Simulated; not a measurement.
A nudged elastic band was laid between two geometries of C2H4BrFO (9 atoms, charge 0, multiplicity 1).

Method: RKS PBE0-D4/def2-SVP.

- movable images: 5
- climbing image: yes
- spring: 5.0 eV/Å²
- optimiser: quadratic models (default)
- start path: through a guess of the saddle point
- force threshold: 0.03 eV/Å
- iteration limit: 60
- end points: relaxed

Image 0:

```xyz
9
Properties=species:S:1:pos:R:3
C -0.145 -1.049 -0.661
O 0.657 0.081 -0.382
C 0.157 0.888 0.575
F -0.962 1.523 0.153
Br 1.503 2.211 1.012
H -1.116 -0.755 -1.091
H 0.406 -1.657 -1.388
H -0.319 -1.648 0.251
H -0.092 0.359 1.513
```

Image 6:

```xyz
9
Properties=species:S:1:pos:R:3
C -0.264 -0.959 -0.752
O 0.303 0.328 -0.612
C 0.263 0.815 0.644
F -1.004 1.108 1.020
Br 1.325 2.434 0.697
H -0.101 -1.266 -1.792
H 0.228 -1.686 -0.080
H -1.345 -0.946 -0.540
H 0.684 0.126 1.398
```

(1) Which bonds break or form, and what moves?

(2) Give the energies along the band, and the barrier.

(3) What is the geometry of the highest image?

(4) What are the harmonic wavenumbers there?

The band took 8 iterations and about 2.7 core-minutes.

## Answers

(1) No bond is made or broken. The dihedral H8–C1–O2–C3 goes from -57 to 65°. The two ends are copies of one structure, up to a mirror image or an exchange of like atoms.

(2) It converged. The highest image is number 3 of 0 to 6, 0.067 eV above the ends, which have the same energy within 2 meV. A vibrational analysis at the climbing image gives one clearly imaginary mode, 178i cm⁻¹: a first-order saddle point.

| image | path coordinate (Å) | energy (eV) | dihedral H8–C1–O2–C3 (°) |
| --- | --- | --- | --- |
| 0 | 0.00 | 0.000 | -57 |
| 1 | 0.48 | 0.013 | -41 |
| 2 | 0.97 | 0.046 | -20 |
| 3 | 1.45 | 0.067 | 4 |
| 4 | 1.98 | 0.045 | 28 |
| 5 | 2.50 | 0.012 | 49 |
| 6 | 3.02 | 0.000 | 65 |

(3) 
```xyz
9
Properties=species:S:1:pos:R:3
C -0.199 -0.998 -0.739
O 0.465 0.238 -0.536
C 0.207 0.846 0.637
F -1.054 1.338 0.672
Br 1.459 2.311 0.843
H -0.787 -0.938 -1.665
H 0.549 -1.800 -0.837
H -0.884 -1.238 0.089
H 0.334 0.194 1.519
```

(4) 178i, 88, 235, 313, 336, 600, 791, 1036, 1099, 1153, 1166, 1286, 1301, 1386, 1456, 1480, 1485, 3053, 3077, 3158, 3167 cm⁻¹.

The run took 84 s on 2 threads of AMD EPYC 9R14 (Zen 4), with other jobs on the host, peak memory 0.28 GiB.
